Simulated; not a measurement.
Spin states of Zn(Me)(OH), started from a rough parent molecule geometry. Each multiplicity (1, 3) was relaxed separately from this start (or a copy with other small noise):

```xyz
7

Zn     0.0381    -0.4908     0.5947
C     -0.1455     1.0905    -0.6036
H     -0.8254     1.8286    -0.2350
H     -0.4876     0.7845    -1.5825
H      0.7940     1.6220    -0.7353
O      0.3133    -2.1397     0.8769
H      0.3132    -2.6951     1.6847
```

Charge 0. Energies are electronic, without zero-point terms. Runs at multiplicity 5 are not shown (unconverged, doubtful or too high), so this orders the listed states alone. The multiplicity alone is fixed; the spatial state is the one that the search reached.

Results with B3LYP (VWN5)/def2-TZVP (unrestricted):

```json
[
 {"state": "singlet", "ΔE (kcal/mol)": "0.0", "<S²>": "0.00", "point group": "C1", "bonding": "same bonds, linear", "Hessian": "very flat minimum (lowest mode 6i cm⁻¹; its symmetry is not resolved)"},
 {"state": "triplet", "ΔE (kcal/mol)": "69.5", "<S²>": "2.01", "point group": "Cs", "bonding": "complex of CH3 + HOZn (closest contact H···O 2.4 Å)", "Hessian": "very flat minimum (lowest mode 2i cm⁻¹; its symmetry is not resolved)"}
]
```

- singlet: distances Zn1–C2 1.936 Å, Zn1–O6 1.792 Å; angles at Zn1 176°.
- triplet: distances Zn1–O6 1.847 Å.

triplet: Which piece holds the spin is not read from the run.
triplet: Distances between the pieces and their soft modes are only loosely converged.
